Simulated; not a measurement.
**A basis-limit estimate, worked out**

An elementary step of CH$_{7}$Cl$_{2}$NSi, singlet (SiH₂Cl₂ ([Cl][SiH2][Cl]) + CH₅N ([CH3][NH2]) → CH₆ClNSi ([CH3][NH][SiH2][Cl]) + HCl; bonds formed: Cl2–H6; dative contacts that become bonds: Si1–N7; bonds broken: Si1–Cl2, H6–N7). “Start” is the structure reached by relaxing down from the saddle towards the reactants; PBE0-D4/def2-TZVP structures. The saddle:

```json
{"atom": "Si1", "x (Å)": "0.0594", "y (Å)": "-0.4910", "z (Å)": "-1.3272"}
{"atom": "Cl2", "x (Å)": "1.5098", "y (Å)": "-2.1286", "z (Å)": "0.9068"}
{"atom": "H3", "x (Å)": "-0.8913", "y (Å)": "-1.5702", "z (Å)": "-1.0351"}
{"atom": "H4", "x (Å)": "1.3263", "y (Å)": "-0.8279", "z (Å)": "-1.9884"}
{"atom": "Cl5", "x (Å)": "-0.9119", "y (Å)": "0.9068", "z (Å)": "-2.4887"}
{"atom": "H6", "x (Å)": "1.0053", "y (Å)": "-0.6048", "z (Å)": "0.7092"}
{"atom": "N7", "x (Å)": "0.4394", "y (Å)": "0.3468", "z (Å)": "0.2203"}
{"atom": "C8", "x (Å)": "-0.6966", "y (Å)": "0.7496", "z (Å)": "1.0621"}
{"atom": "H9", "x (Å)": "1.0983", "y (Å)": "1.1095", "z (Å)": "0.0931"}
{"atom": "H10", "x (Å)": "-1.2591", "y (Å)": "-0.1467", "z (Å)": "1.3267"}
{"atom": "H11", "x (Å)": "-1.3521", "y (Å)": "1.4501", "z (Å)": "0.5415"}
{"atom": "H12", "x (Å)": "-0.3272", "y (Å)": "1.2063", "z (Å)": "1.9799"}
```

Program: an electronic-structure code. Basis: def2-TZVPP and def2-QZVPP. Cores are frozen in the correlated methods.

Energies in eV:

| quantity | saddle | start |
| --- | --- | --- |
| Hartree–Fock, triple zeta (X = 3) | -35496.39532 | -35496.88458 |
| Hartree–Fock, quadruple zeta (X = 4) | -35497.47948 | -35497.95687 |
| MP2 correlation, X = 3 | -25.11633 | -25.09182 |
| MP2 correlation, X = 4 | -27.23504 | -27.22048 |
| CCSD(T) correlation, X = 3 | -27.94056 | -27.93203 |

Task: Work out the barrier at the basis limit: extrapolate Hartree–Fock as E(X) = E∞ + A exp(−7.88 √X) and the MP2 correlation as E(X) = E∞ + B X^−2.97 (the exponents that Neese and Valeev fitted for def2-TZVPP and QZVPP), then add CCSD(T) − MP2 in triple zeta.

Result: Each step is linear, so take the differences first (saddle − start): Hartree–Fock 0.48926 (X = 3) and 0.47739 (X = 4); MP2 correlation -0.02451 and -0.01456; CCSD(T) correlation -0.00853.
Two points give E∞ = E(4) + w [E(4) − E(3)], with w = 1/(exp(7.88 (2 − √3)) − 1) = 0.1377 for Hartree–Fock and w = 1/((4/3)^2.97 − 1) = 0.7407 for the correlation.
Hartree–Fock: 0.47739 + 0.1377 × (-0.01187) = 0.4758 eV.
MP2 correlation: -0.01456 + 0.7407 × 0.00995 = -0.0072 eV.
CCSD(T) − MP2: -0.00853 − (-0.02451) = 0.0160 eV.
Sum: 0.4758 + (-0.0072) + 0.0160 = 0.4846 eV, or 11.18 kcal/mol. Plain CCSD(T) in triple zeta gives 0.4807 eV, so the larger basis shifts the result by 0.0039 eV.

The T1 diagnostic stays at or below 0.010.

The step is the kind of exchange with an N–H group that builds nitride films in atomic layer and chemical vapour deposition.

Labels in which every atom is bracketed show which atoms are joined, not bond orders.

For scale, one of the runs: CCSD(T)/def2-TZVPP, 286 basis functions, launched by `dft run in.yaml --threads 8 --pin off --events-out ev --progress --plain --max-ram 19148MiB`. Hardware: 8 CPU threads of an Arm Neoverse V2, shared host. Wall time 2.6 min; peak host memory 8.2 GiB.
